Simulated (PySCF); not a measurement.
Computed with B3LYP-D3(BJ)/def2-TZVP // TPSS-D3(BJ)/def2-SVP run with PySCF 2.14.0. Isolated molecules, 0 K electronic values unless said otherwise. B3LYP has the VWN-RPA correlation part, as in Gaussian. 

Reference species: [Cu(CO)(CH3)] (neutral, multiplicity 1).

| Quantity | Value |
|---|---|
| HOMO–LUMO gap | 3.94 eV |
| LUMO | -2.51 eV |
| charge on the central atom (meta-Löwdin) | 0.50 e |

Changed species: [Cu(NH3)(CH3)] (L = NH3, X = CH3; the reference has L = CO, X = CH3).

Question: What does the change do to the HOMO–LUMO gap, LUMO and charge on the central atom (meta-Löwdin)?

Answer: the HOMO–LUMO gap increases by 0.58 eV, to 4.52 eV; the LUMO increases by 1.75 eV, to -0.76 eV; the charge on the central atom (meta-Löwdin) decreases by 0.19 e, to 0.31 e.
